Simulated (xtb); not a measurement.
Here is a job for xtb.
```
$ xtb mol.xyz --gfn 2 --opt vtight --json

# file mol.xyz
3

O      0.04274455     0.01598977     0.45155124
H     -0.03026881     0.74179571    -0.22718044
H      0.00332892    -0.78794627    -0.21540022
```

**Question.** Predict the HOMO-LUMO gap from xtb with GFN2-xTB.

**Answer.** 14.39 eV

**Question.** Give the dipole moment at the level GFN2-xTB.

**Answer.** 2.22 D

**Question.** Estimate the total energy at the end of the optimisation that GFN2-xTB returns for this input.

**Answer.** -5.0705 Eh
